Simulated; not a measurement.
## Redistribution: C4H8BF + C2H5BF2 → C3H5BF2 + C3H8BF

Gas-phase species: C4H8BF `C=CCB(C)F`, singlet; C2H5BF2 (ethylidifluoroborane) `CCB(F)F`, singlet; C3H5BF2 `C=CCB(F)F`, singlet; C3H8BF `CCB(C)F`, singlet. The partners trade CH3 for F; both sit on B, so the bond types are kept.

Shapes, held fixed at every level: PBE0-D4/def2-TZVP. Flexible molecules stand in one conformer, not always the lowest. Programs: an electronic-structure code. The zero-point and thermal change to 298 K, harmonic and unscaled (PBE0-D4/def2-TZVP), is -1.1 kJ/mol.

```tsv
level	kind	ΔH(298 K) (kJ/mol)	less CCSD(T)/CBS estimate
SPW92/def2-TZVPP	LDA	+0.2	-0.7
PBE-D4/def2-TZVPP	GGA	+1.8	+0.9
r2SCAN-D4/def2-TZVPP	meta-GGA	+1.5	+0.6
MP2/def2-SVP	perturbation theory	+2.9	+2.0
MP2/def2-TZVPP	perturbation theory	+2.5	+1.6
CCSD(T)/def2-SVP	coupled cluster or CI	+1.9	+1.0
CCSD(T)/def2-TZVPP	coupled cluster or CI	+1.2	+0.3
CCSD(T)/CBS estimate	coupled cluster or CI	+0.9	0.0
```

The highest level, CCSD(T)/CBS estimate, gives ΔH(298 K) = +0.9 kJ/mol; the levels span +0.2 to +2.9. That is about zero within the method's error. The column of differences is taken from that level and isn't an error. No measured value is set beside it here. The CBS estimate extrapolates MP2 from def2-TZVPP and def2-QZVPP and adds CCSD(T) − MP2 in the triple-zeta set, cores frozen.

Time and hardware: 28 timed runs behind this (inputs of 10 to 14 atoms) took 0.75 s to 7.2 min of wall time each (median 4.1 s), on 4 threads of various AMD EPYC, Arm Neoverse and Intel Xeon processors. The hosts were shared with other jobs. The program was a development build.
